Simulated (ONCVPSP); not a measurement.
Ra (Z = 88) ONCV: all-electron and pseudo phase curves

* Element: Ra (Z = 88)
* Generator: ONCVPSP 4.0.1
* Type: optimised norm-conserving Vanderbilt (ONCV)
* Functional: PBEsol
* Relativity: fully relativistic
* Frozen core: [Xe] 4f14 5d10
* Valence charge: 10
* Reference configuration: 6s2 6p6 7s1 (charge +1)
* Partial waves: 6s+7s: rc 3.10 bohr, ncon 5, nbas 8, qcut 4.9 1/bohr, 2 projectors; 6p: rc 2.90 bohr, ncon 4, nbas 8, qcut 3.7 1/bohr, 2 projectors, debl 2.9 Ha; d scattering state at 0.21 Ha: rc 2.60 bohr, ncon 4, nbas 9, qcut 4.4 1/bohr, 2 projectors, debl 3.1 Ha
* Local potential: polynomial inside 2.05 bohr (lpopt 5, dvloc0 0 Ha)
* Core correction: Teter function, fcfact 1.75, rcfact 1.4

Open shells are filled in proportion to 2j + 1.

In the d channel the program set the typed energies aside and used 0.050, 3.150 Ha (j = l + 1/2; the other j can differ).

The phase is arctan(r·R′/R) of the radial function R(r), unwrapped; energies in Ha, scanned from -3 to 5 Ha. A pole is an energy at which the radial function vanishes at the test radius. The pseudo phase is shifted by a multiple of π to meet the all-electron one at the reference energy, and phase errors are pseudo minus all-electron; the curves can meet again beyond the range given. Levels narrower than the energy grid can be missing from the lists of poles.

```csv
channel,radius (bohr),reference energy (Ha),"poles, all-electron","poles, pseudo",unbroken range about the reference energy with phases within 0.05 rad,phase error 1 Ha above the reference energy (rad)
s,3.15,-0.28,"-1.44, 1.21","-1.44, 1.18, 2.12",below 1.7,-0.001
p3/2,2.95,-0.76,"-0.47, 2.71","-0.47, 2.69, 4.17",below 0.6,-0.009
p1/2,2.95,-0.97,"-0.79, 2.23","-0.79, 2.23, 4.50",below 0.3,-0.015
d5/2,2.63,0.05,"-2.64, 1.08",1.07,above -2.6,-0.002
d3/2,2.63,0.05,"-2.85, 0.98","0.97, 4.98",above -2.8,-0.004
```

Note: no bound ghost flagged; GHOST(+) flagged for s at 55.8 eV, p3/2 at 106.2 eV.

Phases in the d3/2 channel:

| E (Ha) | all-electron | pseudo |
| --- | --- | --- |
| -2.98 | 1.339 | -1.776 |
| -2.54 | -1.791 | -1.802 |
| -2.10 | -1.833 | -1.839 |
| -1.66 | -1.895 | -1.899 |
| -1.22 | -2.010 | -2.014 |
| -0.78 | -2.321 | -2.325 |
| -0.34 | -3.504 | -3.505 |
| 0.10 | -4.367 | -4.368 |
| 0.54 | -4.600 | -4.602 |
| 0.98 | -4.712 | -4.715 |
| 1.42 | -4.799 | -4.804 |
| 1.86 | -4.905 | -4.912 |
| 2.30 | -5.129 | -5.142 |
| 2.74 | -6.209 | -6.229 |
| 3.18 | -7.407 | -7.407 |
| 3.62 | -7.642 | -7.645 |
| 4.06 | -7.733 | -7.740 |
| 4.50 | -7.784 | -7.799 |
| 4.94 | -7.821 | -7.849 |

Time and hardware: the ONCVPSP run behind this took 8.8 s on one thread (processor not recorded).
